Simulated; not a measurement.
Species: Bk85+. Configuration: [Ne] 3s2. Method: Dirac Kohn-Sham, PBE, spin-unpolarised, spherical densities, finite nucleus; Fermi nuclear charge, rms radius 5.82 fm (estimated from 0.836 A^(1/3) + 0.57 fm); computed with a radial shooting solver on a logarithmic mesh with Libxc functionals.

Radial electron density D(r) = 4 pi r^2 rho(r):

```
   r/bohr * D(r) (the largest magnitude, 159, reaches the edge; | marks zero)
0.0008839 |        *
0.0009808 |         *
 0.001097 |           *
 0.001217 |            *
 0.001351 |              *
 0.001511 |                *
 0.001676 |                  *
  0.00186 |                     *
 0.002081 |                       *
 0.002309 |                          *
 0.002562 |                             *
 0.002865 |                                *
 0.003179 |                                   *
 0.003556 |                                      *
 0.003946 |                                         *
 0.004378 |                                           *
 0.004897 |                                              *
 0.005434 |                                                *
 0.006029 |                                                  *
 0.006744 |                                                   *
 0.007483 |                                                   *
 0.008303 |                                                   *
 0.009287 |                                                  *
  0.01031 |                                                 *
  0.01153 |                                               *
  0.01279 |                                            *
  0.01419 |                                          *
  0.01587 |                                         *
  0.01761 |                                        *
  0.01954 |                                        *
  0.02186 |                                         *
  0.02426 |                                            *
  0.02713 |                                               *
   0.0301 |                                                  *
   0.0334 |                                                     *
  0.03736 |                                                      *
  0.04146 |                                                     *
    0.046 |                                                  *
  0.05145 |                                             *
  0.05709 |                                      *
  0.06335 |                               *
  0.07085 |                       *
  0.07862 |                 *
  0.08794 |             *
  0.09758 |          *
   0.1083 |         *
   0.1211 |        *
   0.1344 |      *
   0.1491 |     *
   0.1668 |   *
   0.1851 | *
   0.2053 |*
   0.2297 |*
   0.2548 *
    0.285 *
   0.3163 *
   0.3509 *
   0.3925 *
   0.4356 *
```

D(r) has 2 maxima, at r = 0.00760, 0.0380 bohr, and minima at 0.0183 bohr, inside which lie 2.19 electrons.

Cost: the calculation behind this took 0.05 s of wall time on one thread (processor not recorded).
